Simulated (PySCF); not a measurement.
C2H3, charge +1, singlet, at a GFN2-xTB geometry (a state made from the parent by changing its charge); PySCF with PBE0/6-31G**.

PySCF was given this input:
```python
from pyscf import gto, scf, dft

mol = gto.M(
    atom='''
C     0.67175105   -0.09177650    0.01549365
C    -0.55011152    0.07515777   -0.01268809
H     1.73358218   -0.23684682    0.03998434
H    -1.11487650    1.01897035   -0.05483287
H    -1.34854289   -0.68241113   -0.00198485
''',
    basis='6-31g**',
    charge=1,
    verbose=4,
)

mf = dft.RKS(mol)
mf.xc = 'pbe0'
mf.grids.atom_grid = (99, 590)
mf.grids.prune = None
mf.kernel()
```

Output, abridged:

```
PySCF version 2.14.0

[INPUT] verbose = 4
[INPUT] num. atoms = 5
[INPUT] num. electrons = 14
[INPUT] charge = 1
[INPUT] spin (= nelec alpha-beta = 2S) = 0
[INPUT] symmetry False subgroup None
[INPUT] Mole.unit = angstrom
[INPUT] Symbol           X                Y                Z      unit          X                Y                Z       unit  Magmom
[INPUT]  1 C      0.671751050000  -0.091776500000   0.015493650000 AA    1.269425508389  -0.173432449671   0.029278755170 Bohr   0.0
[INPUT]  2 C     -0.550111520000   0.075157770000  -0.012688090000 AA   -1.039560110768   0.142027601433  -0.023977015144 Bohr   0.0
[INPUT]  3 H      1.733582180000  -0.236846820000   0.039984340000 AA    3.275995534626  -0.447575623274   0.075559451871 Bohr   0.0
[INPUT]  4 H     -1.114876500000   1.018970350000  -0.054832870000 AA   -2.106811247714   1.925574890552  -0.103619106924 Bohr   0.0
[INPUT]  5 H     -1.348542890000  -0.682411130000  -0.001984850000 AA   -2.548376729329  -1.289570140055  -0.003750822898 Bohr   0.0

nuclear repulsion = 29.216587803943
number of shells = 21
number of NR pGTOs = 75
number of NR cGTOs = 43
basis = 6-31g**
ecp = {}

******** <class 'pyscf.dft.rks.RKS'> ********
method = RKS
initial guess = minao
damping factor = 0
level_shift factor = 0
DIIS = <class 'pyscf.scf.diis.CDIIS'>
diis_start_cycle = 1
diis_space = 8
diis_damp = 0
SCF conv_tol = 1e-09
SCF conv_tol_grad = None
SCF max_cycles = 50
direct_scf = True
direct_scf_tol = 1e-13
XC library pyscf.dft.libxc version 7.1.2
    S. Lehtola, C. Steigemann, M. J. T. Oliveira, and M. A. L. Marques,  SoftwareX 7, 1–5 (2018)
XC functionals = pbe0
    C. Adamo and V. Barone,  J. Chem. Phys. 110, 6158 (1999)
    M. Ernzerhof and G. E. Scuseria,  J. Chem. Phys. 110, 5029 (1999)
radial grids:
    Treutler-Ahlrichs [JCP 102, 346 (1995); DOI:10.1063/1.469408] (M4) radial grids

becke partition: Becke, JCP 88, 2547 (1988); DOI:10.1063/1.454033
pruning grids: None
grids dens level: 3
symmetrized grids: False
atomic radii adjust function: <function treutler_atomic_radii_adjust>
User specified grid scheme (99, 590)
small_rho_cutoff = 0
Set gradient conv threshold to 3.16228e-05
Initial guess from minao.
tot grids = 292056
init E= -77.918316089078
  HOMO = -0.34391254059268  LUMO = -0.170401078743422  gap/eV = 4.72149
cycle= 1 E= -77.4564423813735  delta_E= 0.462  |g|= 0.278  |ddm|= 1.93
  HOMO = -0.641128144228595  LUMO = -0.443908729569206  gap/eV = 5.36661
cycle= 2 E= -77.4213901798335  delta_E= 0.0351  |g|= 0.464  |ddm|= 0.573
  HOMO = -0.622837513625551  LUMO = -0.409270289927462  gap/eV = 5.81146
cycle= 3 E= -77.4783500680768  delta_E= -0.057  |g|= 0.0529  |ddm|= 0.342
  HOMO = -0.622614900033085  LUMO = -0.406006555831925  gap/eV = 5.89421
cycle= 4 E= -77.4791668881753  delta_E= -0.000817  |g|= 0.00745  |ddm|= 0.0578
  HOMO = -0.62047586652097  LUMO = -0.403671325299789  gap/eV = 5.89955
cycle= 5 E= -77.4791844485177  delta_E= -1.76e-05  |g|= 0.00281  |ddm|= 0.00835
  HOMO = -0.621221903885565  LUMO = -0.404152609605906  gap/eV = 5.90676
cycle= 6 E= -77.4791865949401  delta_E= -2.15e-06  |g|= 0.000279  |ddm|= 0.00232
  HOMO = -0.621193827663832  LUMO = -0.404098972832322  gap/eV = 5.90745
cycle= 7 E= -77.4791866429053  delta_E= -4.8e-08  |g|= 5.08e-05  |ddm|= 0.000449
  HOMO = -0.621202616568814  LUMO = -0.4040991605622  gap/eV = 5.90769
cycle= 8 E= -77.4791866440525  delta_E= -1.15e-09  |g|= 1.98e-06  |ddm|= 8.53e-05
  HOMO = -0.621202677383006  LUMO = -0.40409896818702  gap/eV = 5.90769
cycle= 9 E= -77.4791866440535  delta_E= -9.66e-13  |g|= 5.04e-07  |ddm|= 2.58e-06
  HOMO = -0.621202621574615  LUMO = -0.40409887590963  gap/eV = 5.90769
Extra cycle  E= -77.4791866440534  delta_E= 8.53e-14  |g|= 9.5e-07  |ddm|= 1.18e-06
converged SCF energy = -77.4791866440534
```
